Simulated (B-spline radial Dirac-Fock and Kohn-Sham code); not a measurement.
The L3 (2p3/2) hole of hassium ions: width and yield against charge

Calculated with a radial finite-basis atomic code, using one-electron (LDA, Dirac) transition rates at Dirac-Fock energies. Tabulated ground configurations, configuration averages; single configurations, so decays that open only by mixing (as 1s 2s² with 1s 2p² in Be-like ions) are missing and such tiny yields are far too low.

```
 ion      configuration  radiative (eV)  non-radiative (eV)  yield
  Hs  [Rn] 5f14 6d6 7s2            7.54                5.59  0.575
 Hs⁺  [Rn] 5f14 6d5 7s2            7.54                5.59  0.574
Hs²⁺  [Rn] 5f14 6d5 7s1            7.54                5.59  0.574
Hs³⁺  [Rn] 5f14 6d4 7s1            7.54                5.59  0.574
Hs⁴⁺      [Rn] 5f14 6d4            7.54                5.59  0.574
Hs⁵⁺      [Rn] 5f14 6d3            7.54                5.59  0.574
Hs⁶⁺      [Rn] 5f14 6d2            7.54                5.59  0.574
Hs⁷⁺      [Rn] 5f14 6d1            7.53                5.58  0.574
```
